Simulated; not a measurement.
Th0.125+, configuration [Hg] 6p(up 3, down 2.875) 6d2 7s2 (fractional occupations, a model configuration). All-electron calculation, scalar-relativistic Kohn-Sham, PBEsol, spin-polarised, spherical densities, finite nucleus; open shells are filled with parallel spins first (spin-orbit coupling, left out, can overturn this in heavy ions); Fermi nuclear charge, rms radius 5.7848 fm. Program: a radial shooting solver on a logarithmic mesh with Libxc functionals.

Normalised radial functions P(r) = r R(r), r in bohr:

r	6s up	6d up	6d down
0.0007707	0.0516	0.0000	0.0000
0.001246	0.0704	0.0000	0.0000
0.002013	0.0926	0.0000	0.0000
0.003227	0.1141	0.0001	0.0001
0.005215	0.1259	0.0005	0.0005
0.008428	0.1088	0.0018	0.0017
0.01362	0.0381	0.0058	0.0058
0.02201	-0.0888	0.0180	0.0177
0.03557	-0.1884	0.0481	0.0473
0.05749	-0.0777	0.1002	0.0986
0.09216	0.2169	0.1305	0.1284
0.1489	0.1309	0.0289	0.0284
0.2407	-0.3571	-0.1662	-0.1635
0.389	0.0827	-0.0721	-0.0707
0.6286	0.4973	0.2647	0.2605
1.016	-0.5746	0.1126	0.1090
1.642	-0.9063	-0.4435	-0.4372
2.632	-0.2840	-0.6260	-0.6099
4.254	-0.0201	-0.3760	-0.3855
6.874	-0.0002	-0.1025	-0.1228
11.11	0.0000	-0.0100	-0.0159

6s up: eigenvalue -47.098 eV, 5 radial nodes at r = 0.0160, 0.0655, 0.168, 0.372, 0.815 bohr, <r> = 1.54 bohr, 90 % of the charge inside 2.18 bohr. 6d up: eigenvalue -4.332 eV, 3 radial nodes at r = 0.160, 0.430, 1.13 bohr, <r> = 3.04 bohr, 90 % of the charge inside 4.65 bohr. 6d down (empty): eigenvalue -3.350 eV, 3 radial nodes at r = 0.160, 0.430, 1.12 bohr, <r> = 3.14 bohr, 90 % of the charge inside 4.89 bohr.

The calculation behind this took 0.41 s on one thread of Arm Neoverse N1. The host was shared with other jobs.
